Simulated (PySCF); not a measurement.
# Electronic structure of Th⁶¹⁺ (thorium, charge +61) at the UHF level

Configuration: [Ar] 3d10 4s1, 2S determinant. Calculation: PySCF 2.14, in an uncontracted even-tempered set (18 s from 9.5 bohr⁻², ratio 2.5; 14 p from 12 bohr⁻², ratio 2.5; 7 d from 22 bohr⁻², ratio 2.5; 4 f from 54 bohr⁻², ratio 2.7; 4 g from 82 bohr⁻², ratio 2.7); the spin-free X2C one-electron Hamiltonian (Gaussian nucleus).

- Total energy: -23266.190391 hartree
- One-electron energy: -26632.4074 hartree
- Hartree (Coulomb) energy: 3684.3220 hartree
- Exchange energy: -318.1050 hartree
- ⟨S²⟩: 0.7500
- ⟨L²⟩: 0.000
- Sum of ⟨r⟩: 3.346 bohr
- Sum of ⟨r²⟩: 0.5630 bohr²
- Time after the integrals: of the order of 5 core-seconds

```tsv
shell	electrons	mean orbital energy (hartree)	rms radius, mean of both spins (bohr)
1s α	1	-4192.96036	0.0158
1s β	1	-4192.68964	0.0158
2s α	1	-893.89336	0.0638
2s β	1	-893.66840	0.0638
2p α	3	-775.28245	0.0598
2p β	3	-775.20193	0.0598
3s α	1	-321.12324	0.160
3s β	1	-320.80153	0.160
3p α	3	-286.85749	0.163
3p β	3	-286.72655	0.163
3d α	5	-255.48150	0.148
3d β	5	-255.40680	0.148
4s α	1	-158.19005	0.320
```

Spin-orbit coupling, which splits the p, d and f shells strongly at this Z, is absent.

Densities and radii are taken from the X2C orbitals without a picture-change correction, which distorts them close to the nucleus.
